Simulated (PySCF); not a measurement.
A series of related molecules.

All values: PBE0/pcSseg-1 (PySCF) at GFN2-xTB geometries, gas phase, one conformer each.

Question: Rank by HOMO energy, highest first.
A. `CN[C@@]1(C)C[Si@H](F)[SiH2]1`
B. `CCNC([SiH2][SiH2]F)(C)C`
C. `CNC(C)(C)[SiH2][SiH2]F`
D. `CNCC(C)(C)[SiH2][SiH2]F`
E. `CN[Si](C)(C)[SiH2][SiH2]F`

Answer: B (-6.14 eV), A (-6.32 eV), E (-6.56 eV), C (-6.70 eV), D (-7.03 eV).

Question: Rank by HOMO–LUMO gap, lowest first.
A. `CNC(C)(C)C[SiH2]F`
B. `[SiH2](C(C)(C)NC)[SiH2]CF`
C. `CNC(C)(C)[SiH2]N[SiH2]F`
D. `CNCC(C)(C)[SiH2][SiH2]F`
E. `CNC(C)(C)[SiH2][SiH2]F`
F. `CN[Si](C)(C)[SiH2][SiH2]F`

Answer: F (5.79 eV), E (6.29 eV), D (6.45 eV), B (6.63 eV), C (6.89 eV), A (7.07 eV).

Question: Rank by the highest Hirshfeld charge on any atom, highest value first.
A. `CNC(C)(C)[Si@H](C#N)[SiH2]F`
B. `CC(C)(NC)[SiH2][SiH3]`
C. `CN(C)C(C)(C)[SiH2][SiH2]F`
D. `CNC(C)(C)[SiH2][SiH2]CF`
E. `[Si](C)(C)([SiH2][SiH2]F)NC`
F. `CNC(C)(C)[SiH2]N[SiH2]F`

Answer: F (+0.456 e), E (+0.356 e), A (+0.346 e), C (+0.325 e), D (+0.236 e), B (+0.221 e).

All values together:

```json
{"SMILES": "CNC(C)(C)[SiH2][SiH2]F", "change": "parent", "formula": "C4H14FNSi2", "μ (D)": "3.70", "HOMO (eV)": "-6.70", "LUMO (eV)": "-0.41", "lowest IAO charge (e)": "-0.558 (F)", "highest IAO charge (e)": "+0.812 (Si)", "lowest Hirshfeld charge (e)": "-0.225 (F)", "highest Hirshfeld charge (e)": "+0.325 (Si)"}
{"SMILES": "CCNC(C)(C)[SiH2][SiH2]F", "change": "CH2 inserted into a C-N bond", "formula": "C5H16FNSi2", "μ (D)": "2.26", "HOMO (eV)": "-6.14", "LUMO (eV)": "-0.81", "lowest IAO charge (e)": "-0.549 (F)", "highest IAO charge (e)": "+0.798 (Si)", "lowest Hirshfeld charge (e)": "-0.217 (F)", "highest Hirshfeld charge (e)": "+0.329 (Si)"}
{"SMILES": "CNC(C)(C)[SiH2][SiH2]CF", "change": "CH2 inserted into a Si-F bond", "formula": "C5H16FNSi2", "μ (D)": "2.27", "HOMO (eV)": "-6.44", "LUMO (eV)": "0.19", "lowest IAO charge (e)": "-0.430 (C)", "highest IAO charge (e)": "+0.444 (Si)", "lowest Hirshfeld charge (e)": "-0.144 (N)", "highest Hirshfeld charge (e)": "+0.236 (Si)"}
{"SMILES": "CNC(C)(C)[SiH2]N[SiH2]F", "change": "NH inserted into a Si-Si bond", "formula": "C4H15FN2Si2", "μ (D)": "3.26", "HOMO (eV)": "-6.35", "LUMO (eV)": "0.55", "lowest IAO charge (e)": "-0.960 (N)", "highest IAO charge (e)": "+1.211 (Si)", "lowest Hirshfeld charge (e)": "-0.333 (N)", "highest Hirshfeld charge (e)": "+0.456 (Si)"}
{"SMILES": "CC1(C)NC[Si@@H](F)[SiH2]1", "change": "ring closed by a new Si-C bond", "formula": "C4H12FNSi2", "μ (D)": "2.63", "HOMO (eV)": "-6.38", "LUMO (eV)": "-0.52", "lowest IAO charge (e)": "-0.538 (F)", "highest IAO charge (e)": "+0.939 (Si)", "lowest Hirshfeld charge (e)": "-0.214 (F)", "highest Hirshfeld charge (e)": "+0.353 (Si)"}
{"SMILES": "CN[Si](C)(C)[SiH2][SiH2]F", "change": "C replaced by Si", "formula": "C3H14FNSi3", "μ (D)": "2.23", "HOMO (eV)": "-6.56", "LUMO (eV)": "-0.77", "lowest IAO charge (e)": "-0.733 (C)", "highest IAO charge (e)": "+0.948 (Si)", "lowest Hirshfeld charge (e)": "-0.248 (N)", "highest Hirshfeld charge (e)": "+0.356 (Si)"}
{"SMILES": "CNC(C)(C)[Si@H](C#N)[SiH2]F", "change": "H on Si replaced by CN", "formula": "C5H13FN2Si2", "μ (D)": "5.80", "HOMO (eV)": "-7.03", "LUMO (eV)": "-1.16", "lowest IAO charge (e)": "-0.550 (F)", "highest IAO charge (e)": "+0.836 (Si)", "lowest Hirshfeld charge (e)": "-0.214 (F)", "highest Hirshfeld charge (e)": "+0.346 (Si)"}
{"SMILES": "CNC(C)(C)C[SiH2]F", "change": "Si replaced by C", "formula": "C5H14FNSi", "μ (D)": "3.04", "HOMO (eV)": "-6.48", "LUMO (eV)": "0.58", "lowest IAO charge (e)": "-0.568 (C)", "highest IAO charge (e)": "+1.071 (Si)", "lowest Hirshfeld charge (e)": "-0.218 (F)", "highest Hirshfeld charge (e)": "+0.413 (Si)"}
{"SMILES": "CNC(C)(C)[SiH2][SiH3]", "change": "terminal F group replaced by H", "formula": "C4H15NSi2", "μ (D)": "0.15", "HOMO (eV)": "-6.18", "LUMO (eV)": "-0.15", "lowest IAO charge (e)": "-0.416 (C)", "highest IAO charge (e)": "+0.374 (Si)", "lowest Hirshfeld charge (e)": "-0.157 (N)", "highest Hirshfeld charge (e)": "+0.221 (Si)"}
{"SMILES": "CNCC(C)(C)[SiH2][SiH2]F", "change": "CH2 inserted into a N-C bond", "formula": "C5H16FNSi2", "μ (D)": "4.22", "HOMO (eV)": "-7.03", "LUMO (eV)": "-0.58", "lowest IAO charge (e)": "-0.552 (F)", "highest IAO charge (e)": "+0.813 (Si)", "lowest Hirshfeld charge (e)": "-0.219 (F)", "highest Hirshfeld charge (e)": "+0.326 (Si)"}
{"SMILES": "CN(C)C(C)(C)[SiH2][SiH2]F", "change": "H on N replaced by CH3", "formula": "C5H16FNSi2", "μ (D)": "3.54", "HOMO (eV)": "-6.34", "LUMO (eV)": "-0.42", "lowest IAO charge (e)": "-0.558 (F)", "highest IAO charge (e)": "+0.812 (Si)", "lowest Hirshfeld charge (e)": "-0.225 (F)", "highest Hirshfeld charge (e)": "+0.325 (Si)"}
{"SMILES": "CN[C@@]1(C)C[Si@H](F)[SiH2]1", "change": "ring closed by a new Si-C bond", "formula": "C4H12FNSi2", "μ (D)": "2.24", "HOMO (eV)": "-6.32", "LUMO (eV)": "-0.72", "lowest IAO charge (e)": "-0.570 (C)", "highest IAO charge (e)": "+0.941 (Si)", "lowest Hirshfeld charge (e)": "-0.220 (F)", "highest Hirshfeld charge (e)": "+0.359 (Si)"}
```

Conformers: `[CH3:1][NH:2][C:3]([CH3:4])([CH3:5])[SiH2:6][SiH2:7][F:8]` with C1–N2–C3–C4 -51°, N2–C3–Si6–Si7 35°, C3–Si6–Si7–F8 167°; `[CH3:1][CH2:2][NH:3][C:4]([CH3:5])([CH3:6])[SiH2:7][SiH2:8][F:9]` with C1–C2–N3–C4 -83°, C2–N3–C4–C5 -57°, N3–C4–Si7–Si8 43°, C4–Si7–Si8–F9 134°; `[CH3:1][NH:2][C:3]([CH3:4])([CH3:5])[SiH2:6][SiH2:7][CH2:8][F:9]` with C1–N2–C3–C4 53°, N2–C3–Si6–Si7 -47°, C3–Si6–Si7–C8 65°, Si6–Si7–C8–F9 49°; `[CH3:1][NH:2][C:3]([CH3:4])([CH3:5])[SiH2:6][NH:7][SiH2:8][F:9]` with C1–N2–C3–C4 -179°, N2–C3–Si6–N7 86°, C3–Si6–N7–Si8 -176°, Si6–N7–Si8–F9 -27°; `[CH3:1][C:2]1([CH3:3])[NH:4][CH2:5][Si@@H:6]([F:7])[SiH2:8]1` with C1–C2–N4–C5 -60°, C2–N4–C5–Si6 -52°, N4–C5–Si6–F7 -100°, C5–Si6–Si8–C2 9°; `[CH3:1][NH:2][Si:3]([CH3:4])([CH3:5])[SiH2:6][SiH2:7][F:8]` with C1–N2–Si3–C4 64°, N2–Si3–Si6–Si7 -161°, Si3–Si6–Si7–F8 -19°; `[CH3:1][NH:2][C:3]([CH3:4])([CH3:5])[Si@H:6]([C:7]#[N:8])[SiH2:9][F:10]` with C1–N2–C3–C4 -170°, N2–C3–Si6–C7 160°, C3–Si6–Si9–F10 -179°; `[CH3:1][NH:2][C:3]([CH3:4])([CH3:5])[CH2:6][SiH2:7][F:8]` with C1–N2–C3–C4 57°, N2–C3–C6–Si7 -48°, C3–C6–Si7–F8 -93°; `[CH3:1][NH:2][C:3]([CH3:4])([CH3:5])[SiH2:6][SiH3:7]` with C1–N2–C3–C4 -171°, N2–C3–Si6–Si7 -45°; `[CH3:1][NH:2][CH2:3][C:4]([CH3:5])([CH3:6])[SiH2:7][SiH2:8][F:9]` with C1–N2–C3–C4 -169°, N2–C3–C4–C5 -86°, C3–C4–Si7–Si8 53°, C4–Si7–Si8–F9 177°; `[CH3:1][N:2]([CH3:3])[C:4]([CH3:5])([CH3:6])[SiH2:7][SiH2:8][F:9]` with C1–N2–C4–C5 -76°, N2–C4–Si7–Si8 -36°, C4–Si7–Si8–F9 -178°; `[CH3:1][NH:2][C@@:3]1([CH3:4])[CH2:5][Si@H:6]([F:7])[SiH2:8]1` with C1–N2–C3–C4 58°.

Question: Give the shifts from the parent, `CNC(C)(C)[SiH2][SiH2]F`.

Answer: 
```
                      SMILES  change in μ (D)  change in HOMO (eV)  change in LUMO (eV)
     CCNC(C)(C)[SiH2][SiH2]F            -1.44                +0.56                -0.40
     CNC(C)(C)[SiH2][SiH2]CF            -1.43                +0.26                +0.60
     CNC(C)(C)[SiH2]N[SiH2]F            -0.44                +0.35                +0.96
   CC1(C)NC[Si@@H](F)[SiH2]1            -1.07                +0.32                -0.11
   CN[Si](C)(C)[SiH2][SiH2]F            -1.47                +0.14                -0.36
 CNC(C)(C)[Si@H](C#N)[SiH2]F            +2.10                -0.33                -0.75
           CNC(C)(C)C[SiH2]F            -0.66                +0.22                +0.99
       CNC(C)(C)[SiH2][SiH3]            -3.55                +0.52                +0.26
     CNCC(C)(C)[SiH2][SiH2]F            +0.52                -0.33                -0.17
   CN(C)C(C)(C)[SiH2][SiH2]F            -0.16                +0.36                -0.01
CN[C@@]1(C)C[Si@H](F)[SiH2]1            -1.46                +0.38                -0.31
```

Time and hardware: 12 timed runs behind this (PBE0/pcSseg-1 NMR shielding; inputs of 20 to 25 atoms) took 49 s to 2.3 min of wall time each (median 72 s), on one thread of Arm Neoverse N1 or Arm Neoverse V1. The hosts were shared with other jobs, which can slow a run.
